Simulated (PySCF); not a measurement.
## NQR parameters of Sn(SH)4 (SMILES [SH][Sn]([SH])([SH])[SH])

Geometry:
```csv
atom,x (Å),y (Å),z (Å)
Sn1,0.003,0.010,-0.005
S2,-0.204,-0.104,2.393
H3,0.131,1.197,2.552
S4,2.252,0.030,-0.869
H5,2.401,-1.298,-0.661
S6,-0.996,2.096,-0.686
H7,-0.477,2.004,-1.932
S8,-0.986,-2.015,-0.860
H9,-1.993,-1.991,0.042
```

[PySCF integrals, density fitting: field gradients with picture change; PBE0/pcSseg-1 (x2c-TZVPall-2c with s functions decontracted on Sn, pcSseg-1 with s functions decontracted on S), two-component X2C with spin–orbit coupling (screened-nuclear two-electron part), isolated molecule, finite nuclei, PBE0-D3(BJ)/def2-SVP geometry]

Quadrupole moments (barn): 33S -0.0678.

Problem. Give Vzz, the asymmetry η and eQq/h.

Solution. 
```json
{"nucleus": "33S", "atoms": "S2/S4/S6/S8", "Vzz (au)": "-2.313", "η": "0.47", "eQq/h (MHz)": "36.9"}
```

Problem. What do the heavy atoms' gradients become without picture change?

Solution. 
```
atoms  with picture change  without
  Sn1                0.341    0.380
```

Vzz in au. Without picture change the untransformed operator acts on decoupled orbitals, whose amplitude near the nucleus is too large.

Run time: the PySCF run behind this (9 atoms in its input) took 2.8 min of wall time on one thread of AMD EPYC 7B13, with a peak memory of 1.6 GiB. The host was shared, so the time is rough.
